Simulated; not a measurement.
Initial-state core-level shifts of neutral meitnerium when its valence configuration changes from [Rn] 5f14 6d7 7s2. Method: scalar-relativistic Kohn-Sham, SCAN, spin-polarised, spherical densities, finite nucleus; open shells are filled with parallel spins first (spin-orbit coupling, left out, can overturn this in heavy ions); meta-GGA in the generalised Kohn-Sham scheme; Fermi nuclear charge, rms radius 6.02 fm (estimated from 0.836 A^(1/3) + 0.57 fm); computed with a radial shooting solver on a logarithmic mesh with Libxc functionals. Shifts are changes of the shell-averaged eigenvalues in eV (positive: less bound); the change of the density at the nucleus, which sets a Mossbauer isomer shift, is in e/bohr^3, on a base of 3.073e+07.

| valence | 2s | 2p | 4d | 5s | density at nucleus |
|---|---|---|---|---|---|
| 5f13.5 6d7 7s2 7p0.5 | -6.069 | -6.074 | -6.258 | -5.972 | +455 |
| 5f13 6d8 7s2 | -8.231 | -8.241 | -8.629 | -8.058 | +621 |
| 5f13 6d7 7s2 7p1 | -12.221 | -12.231 | -12.592 | -11.997 | +924 |
| 5f13.5 6d8 7s1 7p0.5 | -4.356 | -4.358 | -4.583 | -4.340 | -893 |
| 5f14 6d7 7p2 | -4.000 | -3.994 | -4.033 | -4.077 | -2315 |
| 5f14 6d9 | +2.859 | +2.865 | +2.810 | +2.749 | -2321 |
| 5f12.5 6d9 7s1 7p0.5 | -12.624 | -12.636 | -13.247 | -12.404 | -260 |
| 5f14 6d6.5 7p2.5 | -5.774 | -5.768 | -5.795 | -5.829 | -2307 |
| 5f14 6d7 7s1 7p1 | -2.062 | -2.059 | -2.084 | -2.106 | -1135 |

Time and hardware: 10 timed runs behind this took 0.3 to 0.33 s of wall time each (median 0.32 s), on one thread (processor not recorded).
